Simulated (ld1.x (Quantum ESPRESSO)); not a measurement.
## revPBE PAW dataset for Pb, scalar-relativistic all-electron reference.

The input file (ld1.x (Quantum ESPRESSO) 7.5):

```
&input
   title='Pb', zed=82., rel=1, dft='REVPBE', iswitch=3,
   config='[Xe] 4f14 5d10 6s2 6p1.5',
   nld=2, rlderiv=2.75, eminld=-3.0, emaxld=5.0, deld=0.02
 /
 &inputp
   pseudotype=3, lpaw=.true., tm=.true., lloc=-1, rcloc=2.20,
   nlcc=.false.,
   which_augfun='PSQ', rmatch_augfun_nc=.true.,
   file_pseudopw='Pb.UPF', file_wfcaegen='ae.wfc', file_wfcncgen='nc.wfc', file_beta='beta', file_chi='chi', file_wfcusgen='us.wfc'
 /
4
6S  1  0   2.00   0.00  1.55  1.75  0.0
6S  1  0   0.00  -0.60  1.55  1.75  0.0
6P  2  1   1.50   0.00  2.35  2.55  0.0
6P  2  1   0.00   1.30  2.35  2.55  0.0
 &test
   configts(1)='6s2 6p1.5'
 /
```

Command:

```bash
ld1.x < Pb.in > Pb.out
```

The program printed (shortened: banner, matrices, multipoles, cross overlaps and the repeated all-electron block are left out):

```
[... start of the log left out ...]
     s(4F/4F) =  1.000000  <r> =   0.4538  <r2> =    0.2467  r(max) =   0.3520
     s(5D/5D) =  1.000000  <r> =   1.3026  <r2> =    1.9765  r(max) =   1.0707
     s(6S/6S) =  1.000000  <r> =   2.2779  <r2> =    5.8783  r(max) =   1.9509
     s(6P/6P) =  1.000000  <r> =   3.1767  <r2> =   11.6533  r(max) =   2.5684

     ------------------------ End of All-electron run ------------------------

     --------------------- Generating PAW atomic setup --------------------

      Generating local potential from pseudized AE potential:
      Matching radius rcloc =   2.2000

      Local pseudo, rcloc= 2.211 Estimated cut-off energy=     5.01 Ry

      Computing core charge for PAW:

       r > 1.90 : true rho core
       r < 1.90 : rho core = a sin(br)/r    a=   3.70  b=   1.41

      Integrated core pseudo-charge :   6.57
      Wfc-us  6S rcutus= 1.765  Estimated cut-off energy=    13.52 Ry
      Wfc-us  6S rcutus= 1.765  Estimated cut-off energy=    14.11 Ry
      Wfc-us  6P rcutus= 2.568  Estimated cut-off energy=    11.33 Ry
      Wfc-us  6P rcutus= 2.568  Estimated cut-off energy=    15.47 Ry

     Required augmentation: PSQ   radius:    2.550000

     Q pseudized with Bessel functions
     Expected ecutrho=      80.2870 due to l1=  0   l2=  1

 %%%%%%%%%%%%%%%%%%%%%%%%%%%%%%%%%%%%%%%%%%%%%%%%%%%%%%%%%%%%%%%%%%%%%%%%%%%%%%
     Error in routine new_paw_hamiltonian (1):
     negative rho
 %%%%%%%%%%%%%%%%%%%%%%%%%%%%%%%%%%%%%%%%%%%%%%%%%%%%%%%%%%%%%%%%%%%%%%%%%%%%%%

     stopping ...
```

The run stopped because the spherical valence density built from the smooth waves and the augmentation charge turned negative at some radius.

The run took about 0.16 s on one core of a shared server CPU.
